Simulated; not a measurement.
Coupled-cluster run, C₂H₅FInN.

```yaml
crystal:
  periodic: [false, false, false]
  atoms:
    - {symbol: C, position_ang: [-0.381921, -1.297534, 0.166423]}
    - {symbol: C, position_ang: [-0.549466, 0.147858, -0.109779]}
    - {symbol: F, position_ang: [-0.825488, 0.374453, -1.393492]}
    - {symbol: N, position_ang: [-0.468145, 1.154327, 0.633514]}
    - {symbol: In, position_ang: [1.429495, 2.723773, -0.588254]}
    - {symbol: H, position_ang: [-1.254382, -1.850183, -0.187177]}
    - {symbol: H, position_ang: [0.489070, -1.651750, -0.390440]}
    - {symbol: H, position_ang: [-0.231636, -1.481664, 1.228245]}
    - {symbol: H, position_ang: [-0.260512, 0.891551, 1.591113]}
    - {symbol: H, position_ang: [2.052975, 0.989177, -0.950154]}
basis:
  gaussian: {orbitals: def2-TZVPP}
correlation: {method: ccsd_t}
output: {orbitals: {seedname: orbitals}}
```

```sh
$ dft run in.yaml --threads 4 --pin off --events-out ev --progress --plain --max-ram 10444MiB
```

The program prints (abridged):

```
Functional definition: HF
1660 factors; integrals over basis functions are off by at most 1.0e-3 eV
mean field evaluation 1: about -11474.6302 eV, gradient 3.9e1 eV
mean field evaluation 2: about -11474.8129 eV, gradient 3.9e1 eV
mean field evaluation 4: about -11478.3741 eV, gradient 4.4e0 eV
mean field evaluation 8: about -11478.4571 eV, gradient 4.4e-1 eV
mean field evaluation 16: about -11478.4586 eV, gradient 2.0e-6 eV
mean field -11478.45857598 eV, -421.8255722888 hartree, gradient 2.0e-6 eV, S^2 0.000000; 0 other end points of the search recorded, 0 dependent functions left out
8 core orbitals not correlated: weight in the atoms' cores, before any rotation towards them, 1.000 or more for the frozen orbitals, at most 0.000 for the correlated occupied ones
reference -11478.45857598 eV, -421.8255722888 hartree; 19, 19 occupied and 217, 217 virtual orbitals, 1660 factors
second order -28.97402173 eV of doubles, -0.00000000 eV of singles
cycle   1  -28.69700121 eV  change    2.8e-1 eV  update   1.3e-1
cycle   2  -29.43607551 eV  change   -7.4e-1 eV  update   3.9e-2
cycle   3  -29.57868513 eV  change   -1.4e-1 eV  update   2.1e-2
cycle   4  -29.56347673 eV  change    1.5e-2 eV  update   5.5e-3
cycle   5  -29.55958877 eV  change    3.9e-3 eV  update   2.2e-3
cycle   6  -29.56038052 eV  change   -7.9e-4 eV  update   8.3e-4
cycle   7  -29.56024074 eV  change    1.4e-4 eV  update   3.7e-4
cycle   8  -29.56015905 eV  change    8.2e-5 eV  update   1.6e-4
cycle   9  -29.56023054 eV  change   -7.1e-5 eV  update   7.5e-5
cycle  10  -29.56022789 eV  change    2.7e-6 eV  update   2.8e-5
perturbative correction -1.08957263 eV, -0.0400410556 hartree
Total energy: -11509.10837651 eV, -422.9519316827 hartree
```

Hardware: 4 threads of an Arm Neoverse V1 on a shared host. Wall time 4.1 min, peak host memory 5.7 GiB.

MP2 recovers 94.5 % of the CCSD(T) correlation energy and the triples give 3.6 %; T1 = 0.0150.
